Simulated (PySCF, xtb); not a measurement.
C4H7NO, SMILES N(/C=C)=C\CO.

xtb 6.7.1 with GFN2-xTB at its own geometry gives an orbital gap of 2.94 eV and a dipole moment of 1.41 D.

The structure is a stationary point at ωB97X-D3(BJ)/def2-SVP. The structure was generated by enumeration; whether it is a known compound was not checked. One conformer was computed; it need not be the lowest.

Question: What does PBE/def2-TZVP run with PySCF give? (The exact figures need the calculation; the answer reports its results.)

Answer: gap 3.89 eV (levels -6.11 and -2.22 eV), dipole 0.94 D.
